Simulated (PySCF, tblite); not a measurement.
Isomers of C5H11NOSi2, one GFN2-xTB conformer each. Single-point energies are computed at PBE0/pcSseg-1 (PySCF, gas phase, no added dispersion term), electronic only.

Task: Rank them by PBE0/pcSseg-1 energy, lowest first (kcal/mol).
A. `[CH3:1][C:2](=[O:3])[Si@@H:4]1[CH:5]=[CH:6][CH2:7][NH:8][SiH2:9]1` with C1–C2–Si4–C5 48°, C2–Si4–C5–C6 -100°, C5–C6–C7–N8 -48°, C6–C7–N8–Si9 71°, C7–N8–Si9–Si4 -40°
B. `[CH3:1][CH2:2][Si@@H:3]1[O:4][CH2:5][SiH2:6][C@@H:7]1[C:8]#[N:9]` with C1–C2–Si3–O4 -174°, C2–Si3–O4–C5 -142°, Si3–O4–C5–Si6 27°, O4–C5–Si6–C7 -19°, C5–Si6–C7–C8 130°
C. `[N:1]#[C:2][CH2:3][C@@H:4]1[CH2:5][SiH2:6][SiH2:7][CH2:8][O:9]1` with C2–C3–C4–C5 -65°, C3–C4–C5–Si6 176°, C4–C5–Si6–Si7 40°, C5–Si6–Si7–C8 -30°, Si6–Si7–C8–O9 45°
D. `Cc1ccoc1N([SiH3])[SiH3]`
E. `[CH2:1]=[C:2]([CH3:3])[Si@@H:4]1[CH2:5][Si@H:6]([NH2:7])[C:8]1=[O:9]` with C1–C2–Si4–C5 -131°, C5–Si6–N7–H 73° and -151°, C2–Si4–C5–Si6 -103°, Si4–C5–Si6–N7 99°, C5–Si6–C8–O9 -170°, C2–Si4–C8–Si6 106°

Result: B (0.0), D (19.5), E (27.6), A (28.9), C (37.6).

As drawn, the lowest has an Si–O bond, which the highest lacks; the highest has an Si–Si bond, which the lowest lacks. Neighbours under 2.5 kcal/mol apart (C=C(C)[Si@@H]1C[Si@H](N)C1=O and CC(=O)[Si@@H]1C=CCN[SiH2]1) can change places with a better method, another conformer or zero-point energy. GFN2-xTB itself gives, in the same order: 40.7, 0.0, 98.3, 71.7, 76.7. GFN2-xTB puts Cc1ccoc1N([SiH3])[SiH3] lowest instead; measured from each level's own lowest isomer, the values differ by up to 70.7 kcal/mol (C=C(C)[Si@@H]1C[Si@H](N)C1=O: 98.3 against 27.6).

Task: Which frontier levels, dipoles and rotational constants go with these structures?

Result: 
```csv
SMILES,"HOMO (eV, PBE0/pcSseg-1)",LUMO (eV),dipole (D),"A, B, C (MHz)"
CC[Si@@H]1OC[SiH2][C@@H]1C#N,-7.99,-0.05,3.75,"1575, 1028, 686.4"
Cc1ccoc1N([SiH3])[SiH3],-5.54,0.19,0.64,"1610, 1079, 677.8"
C=C(C)[Si@@H]1C[Si@H](N)C1=O,-5.77,-1.75,3.16,"1689, 834.2, 773.9"
CC(=O)[Si@@H]1C=CCN[SiH2]1,-6.47,-1.08,3.50,"1787, 849.4, 741.4"
N#CC[C@@H]1C[SiH2][SiH2]CO1,-7.36,-0.25,3.50,"2204, 689.5, 558.9"
```

Task: What happens when harmonic zero-point energies from GFN2-xTB frequencies are added?

Result: 
| SMILES | ZPE (kcal/mol) | electronic (kcal/mol) | with ZPE (kcal/mol) |
| --- | --- | --- | --- |
| CC[Si@@H]1OC[SiH2][C@@H]1C#N | 92.5 | 0.0 | 0.0 |
| Cc1ccoc1N([SiH3])[SiH3] | 88.3 | 19.5 | 15.3 |
| C=C(C)[Si@@H]1C[Si@H](N)C1=O | 91.8 | 27.6 | 27.0 |
| CC(=O)[Si@@H]1C=CCN[SiH2]1 | 91.8 | 28.9 | 28.3 |
| N#CC[C@@H]1C[SiH2][SiH2]CO1 | 90.8 | 37.6 | 35.9 |

The zero-point energies span 4.2 kcal/mol. The order is unchanged.

Wall times with 20 atoms in the input: PBE0/pcSseg-1 NMR shielding in PySCF (5 runs), 46 s to 2.4 min each. They ran on one thread of various Arm Neoverse and Intel Xeon processors. Each time covers all that its run computed. The hosts were shared, so the times are rough.
